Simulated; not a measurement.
Program: an electronic-structure code. Geometries: PBE0-D4/def2-TZVP. ΔE: electronic, gas phase. CCSD(T)/CBS is the MP2 limit (def2-TZVPP, def2-QZVPP) plus CCSD(T) − MP2 in def2-TZVPP, frozen cores. DFT in def2-TZVPP. B3LYP here is the variant with VWN-RPA as its local correlation; programs differ in this. For Ti outer-core shells are correlated without core-valence functions, which leaves a few kJ/mol of doubt a bond. Scalar relativity is left out up to krypton. One conformer a species, not always the lowest.

`[OH][Ti]([OH])([OH])[SH]` + `CC1=CC(C)=[O+][B-](Cl)(Cl)O1` → `CC1=CC(C)=[O+][Ti-]([OH])([OH])([OH])[O]1` + `SB(Cl)Cl`  (redistribution)

| level | ΔE (kJ/mol) | difference from CCSD(T)/CBS |
| --- | --- | --- |
| PBE-D4 | 26.2 | 3.2 |
| B97M-V | 23.2 | 0.2 |
| PBE0-D4 | 34.5 | 11.5 |
| r2SCANh-D4 | 28.3 | 5.3 |
| BHLYP-D4 | 29.3 | 6.3 |
| CAM-B3LYP-D4 | 30.9 | 7.9 |
| ωB97X-V | 32.1 | 9.1 |
| B2PLYP | 26.7 | 3.7 |
| PBE-QIDH | 36.4 | 13.4 |
| r2SCAN | 25.1 | 2.1 |
| B3LYP | 24.7 | 1.7 |
| RPA@PBE/def2-TZVPP | 17.1 | -5.9 |
| MP2/def2-TZVPP | 31.9 | 8.9 |
| SCS-MP2/def2-TZVPP | 26.5 | 3.5 |
| HF/def2-QZVPP | 25.5 | 2.5 |
| CCSD/CBS(def2) | 22.7 | -0.3 |
| CCSD(T)/CBS | 23.0 | 0 |

Largest T1 diagnostic among the species: 0.025, so the coupled-cluster value is less sure than usual.

From BLYP to BHLYP (50 % exact exchange), in def2-TZVPP and without D4, ΔE moves by +12.5 kJ/mol. At CCSD(T), def2-SVP lies −19.3 kJ/mol from the extrapolated value and def2-TZVPP −1.3 kJ/mol. Leaving LDA and LC-ωPBE aside and taking each functional with its dispersion term where it has one, the values, not all of them listed here, spread over 18.4 kJ/mol, from BLYP-D4 to PBE-QIDH. LDA lies +16.0 kJ/mol from PBE without D4.

CCSD(T)/CBS has its own doubt, a few kJ/mol and more with outer-core shells, so smaller differences from it don't rank the levels.

Wall times of runs on species here (5 to 21 atoms): BLYP-D4/def2-TZVPP single point (4 runs), 1.1 to 14 s each on 4 to 5 threads, plus one NVIDIA H100 GPU for 2 of the runs; PBE0-D4/def2-TZVP vibrational analysis (2 runs), 34 s to 2.9 min each on 4 threads. They ran on AMD EPYC 7R13 or Arm Neoverse V1 (where recorded). Some hosts and some GPUs were shared, so the times are rough. The program was a development build.
